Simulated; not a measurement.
`C=CCB(Cl)Cl`, charge 0, multiplicity 1.

Problem. Give a relaxed structure at PBE0-D4/def2-TZVP. (Estimate.)

Solution. The calculation gave: 
```xyz
11

C    -0.459    1.418    1.059
C     0.362    0.447    0.681
C     0.509   -0.045   -0.731
B    -0.188   -1.442   -0.815
Cl   -1.773   -1.625   -1.526
Cl    0.580   -2.860   -0.132
H    -0.535    1.716    2.097
H    -1.077    1.951    0.343
H     0.958   -0.070    1.429
H     1.571   -0.149   -0.977
H     0.052    0.660   -1.427
```
This is one stationary point; other conformers may exist.

Wall times of runs on this molecule (11 atoms): PBE0-D4/def2-TZVP relaxation, 47 s; PBE0-D4/def2-TZVP vibrational analysis, 3.2 min. They ran on 4 threads of Arm Neoverse V2. The hosts were shared, and the program was a development build.
